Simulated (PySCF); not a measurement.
## Cost of excited-state runs on SMILES C=C1CCCC1=C, C$_{7}$H$_{10}$

Molfile (atoms numbered from 1):
```
C7H10
     RDKit          3D

 17 17  0  0  0  0  0  0  0  0999 V2000
    1.9900   -0.9466   -0.1466 C   0  0  0  0  0  0  0  0  0  0  0  0
    0.7333   -0.5193   -0.1298 C   0  0  0  0  0  0  0  0  0  0  0  0
   -0.4793   -1.4090   -0.2241 C   0  0  0  0  0  0  0  0  0  0  0  0
   -1.6066   -0.5640    0.3712 C   0  0  0  0  0  0  0  0  0  0  0  0
   -1.2338    0.8636   -0.0312 C   0  0  0  0  0  0  0  0  0  0  0  0
    0.2731    0.8670   -0.0111 C   0  0  0  0  0  0  0  0  0  0  0  0
    1.0270    1.9535    0.1037 C   0  0  0  0  0  0  0  0  0  0  0  0
    2.8265   -0.2732   -0.0827 H   0  0  0  0  0  0  0  0  0  0  0  0
    2.2248   -1.9945   -0.2263 H   0  0  0  0  0  0  0  0  0  0  0  0
   -0.6850   -1.6216   -1.2774 H   0  0  0  0  0  0  0  0  0  0  0  0
   -0.3403   -2.3589    0.2910 H   0  0  0  0  0  0  0  0  0  0  0  0
   -1.5974   -0.6533    1.4593 H   0  0  0  0  0  0  0  0  0  0  0  0
   -2.5909   -0.8604    0.0102 H   0  0  0  0  0  0  0  0  0  0  0  0
   -1.5779    1.0693   -1.0492 H   0  0  0  0  0  0  0  0  0  0  0  0
   -1.6610    1.6182    0.6285 H   0  0  0  0  0  0  0  0  0  0  0  0
    2.1017    1.9085    0.1071 H   0  0  0  0  0  0  0  0  0  0  0  0
    0.5889    2.9328    0.1976 H   0  0  0  0  0  0  0  0  0  0  0  0
  1  2  2  0
  2  3  1  0
  3  4  1  0
  4  5  1  0
  5  6  1  0
  6  7  2  0
  6  2  1  0
  1  8  1  0
  1  9  1  0
  3 10  1  0
  3 11  1  0
  4 12  1  0
  4 13  1  0
  5 14  1  0
  5 15  1  0
  7 16  1  0
  7 17  1  0
M  END
```

PySCF with density fitting, on 1 thread of an Arm Neoverse N1, shared host. Command: `OMP_NUM_THREADS=1 python excited_run.py task.json out`

How long does this run take, and how much memory?
- first hyperpolarisability, B3LYP/def2-SVPD; wavelengths [1064, 800] nm


```
                      run            level  basis functions  wall time  peak memory (GiB)
first hyperpolarisability  B3LYP/def2-SVPD              220       62 s               0.74
```
Times from a shared host are rough.
